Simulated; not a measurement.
Results of a calculation; reference values are marked as such.
Pr10+, configuration [Kr] 4d10 5s2 5p1.

Code: a radial shooting solver on a logarithmic mesh with Libxc functionals. Model: non-relativistic Kohn-Sham, revTPSS, spin-unpolarised, spherical densities, point nucleus; meta-GGA in the generalised Kohn-Sham scheme; relativity is left out, which matters for an element this heavy.

Energy parts (eV):
| part | energy |
|---|---|
| total | -242089.01 |
| kinetic | 242018.68 |
| electron-nucleus | -565236.93 |
| Hartree | 86608.73 |
| exchange-correlation | -5479.49 |

Orbitals (lengths in bohr, moments of r in powers of bohr; r(90%) holds 90 % of the orbital's charge):
[
 {"orbital": "1s", "occ.": "2", "eigenvalue (eV)": "-39899.66", "r(90%)": "0.0457"},
 {"orbital": "2s", "occ.": "2", "eigenvalue (eV)": "-6369.916", "r(90%)": "0.169"},
 {"orbital": "2p", "occ.": "6", "eigenvalue (eV)": "-6035.422", "r(90%)": "0.151"},
 {"orbital": "3s", "occ.": "2", "eigenvalue (eV)": "-1509.244", "r(90%)": "0.420"},
 {"orbital": "3p", "occ.": "6", "eigenvalue (eV)": "-1364.463", "r(90%)": "0.414"},
 {"orbital": "3d", "occ.": "10", "eigenvalue (eV)": "-1096.884", "r(90%)": "0.387"},
 {"orbital": "4s", "occ.": "2", "eigenvalue (eV)": "-428.8272", "r(90%)": "0.921"},
 {"orbital": "4p", "occ.": "6", "eigenvalue (eV)": "-373.7071", "r(90%)": "0.955"},
 {"orbital": "4d", "occ.": "10", "eigenvalue (eV)": "-276.8181", "r(90%)": "1.04"},
 {"orbital": "5s", "occ.": "2", "eigenvalue (eV)": "-168.4521", "r(90%)": "1.88"},
 {"orbital": "5p", "occ.": "1", "eigenvalue (eV)": "-149.4488", "r(90%)": "2.00"}
]

The highest occupied level is 5p at -149.45 eV. Summed over all electrons, <r^2> = 17.28 bohr^2, which gives a Langevin (diamagnetic) susceptibility term of -13.7 x 10^-6 cm^3/mol. Virial ratio -V/T = 2.00029.

The run behind this took 0.07 s of wall time on one thread (processor not recorded).
